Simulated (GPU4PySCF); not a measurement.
Si(Ph)(OMe)3 (C9H14O3Si), SMILES CO[Si](OC)(OC)c1ccccc1. Atoms are numbered in the order given.

```xyz
27

C     -0.9132     1.1834     2.5193
O     -1.3532     1.2980     1.1764
Si    -0.9350     0.1878     0.0513
O     -1.5290    -1.2980     0.4136
C     -2.9181    -1.5218     0.5967
O     -1.5933     0.7883    -1.3192
C     -1.4043     0.1472    -2.5694
C      0.9001    -0.0292    -0.0817
C      1.5246    -1.2625     0.1150
C      2.9048    -1.3867     0.0076
C      3.6802    -0.2755    -0.2988
C      3.0750     0.9604    -0.4979
C      1.6960     1.0791    -0.3894
H      0.1805     1.1966     2.5791
H     -1.3081     2.0332     3.0785
H     -1.2771     0.2578     2.9791
H     -3.3087    -0.9172     1.4218
H     -3.0661    -2.5777     0.8291
H     -3.4794    -1.2748    -0.3104
H     -1.8284    -0.8631    -2.5654
H     -1.9110     0.7390    -3.3334
H     -0.3406     0.0783    -2.8219
H      0.9199    -2.1307     0.3543
H      3.3763    -2.3514     0.1629
H      4.7577    -0.3717    -0.3828
H      3.6788     1.8295    -0.7371
H      1.2298     2.0480    -0.5464
```

The structure is a stationary point at ωB97X-D3(BJ)/def2-TZVP. The isomer is the one that the SMILES or the coordinates give; other isomers of the formula were not compared. Other conformers were not sampled.

Two levels are set side by side: PBE/pcSseg-1 (GPU4PySCF) and PBE0/pcSseg-1 (GPU4PySCF). GIAO shifts against H2O (¹⁷O), TMS (²⁹Si), TMS (¹H), TMS (¹³C) at the same level; non-relativistic, no solvent, atoms listed together averaged. Differences are taken from unrounded values.

```tsv
quantity	PBE0	PBE	PBE minus PBE0
δ(¹³C) of C1, C5, C7 (ppm)	52.4	54.0	1.6
δ(²⁹Si) of Si3 (ppm)	-46.4	-48.1	-1.7
δ(¹³C) of C8 (ppm)	133.7	132.2	-1.5
δ(¹³C) of C10, C12 (ppm)	133.8	131.8	-2.0
δ(¹³C) of C11 (ppm)	137.1	134.3	-2.8
δ(¹H) of H24, H26 (ppm)	7.61	7.50	-0.11
δ(¹H) of H25 (ppm)	7.63	7.49	-0.14
```
